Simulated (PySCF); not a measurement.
# Ions at one geometry of Tl(NC)3

PySCF 2.14.0, RKS PBE0, Tl def2-SVP with ECP60, N def2-SVP, C def2-SVP; non-relativistic Hamiltonian with scalar-relativistic core potentials where named; density fitting; no spin-orbit coupling; singlets restricted, open shells unrestricted. The geometry is relaxed for charge 0, singlet, vacuum:

```xyz
7

Tl    0.0000    0.0000    0.0000
N     2.0776    0.0000    0.0000
C     3.2599    0.0000    0.0000
N    -1.0388    1.7992    0.0000
C    -1.6299    2.8232    0.0000
N    -1.0388   -1.7992    0.0000
C    -1.6300   -2.8231    0.0000
```

Energies count from the relaxed state; an electron taken off or put on is at rest in vacuum. Charges and spins are Mulliken's.

```tsv
state	energy (eV)	spin squared	charge on Tl1 (e)	spin on Tl1 (e)	dipole about the centre of mass (D)
charge 0, singlet, vacuum	0.00	0.00	1.03	0.00	0.00
charge +1, doublet, vacuum	10.91	0.78	1.20	-0.03	1.48
```

Question: What does the state charge -1, doublet, vacuum give?

Answer: energy (eV) -2.19, spin squared 0.75, charge on Tl1 (e) 0.56, spin on Tl1 (e) 0.60, dipole about the centre of mass (D) 0.00.

With an electron taken off (doublet) the charges change, summed by element, by Tl +0.16 e, N +0.11 e, C +0.73 e. The vertical ionisation energy is 10.91 eV, against −ε(HOMO) = 9.17 eV of the relaxed state. The level lies 1.7 eV too high, as is usual for semilocal functionals and global hybrids, which keep a self-interaction error.

With an electron put on (doublet) the charges change, summed by element, by Tl -0.48 e, N +0.08 e, C -0.60 e. The vertical electron affinity is 2.19 eV, against −ε(LUMO) = 4.04 eV of the relaxed state. The basis has no diffuse functions, which an added electron needs.

Open shells may have lower solutions than those found. Hard to converge, so the more doubtful: charge +1, doublet, vacuum.

Run times: 4 timed runs behind this (inputs of 7 atoms) needed 3.8 to 28 s of wall time each, on 2 threads of Arm Neoverse V1. The hosts were shared, so the times are rough.
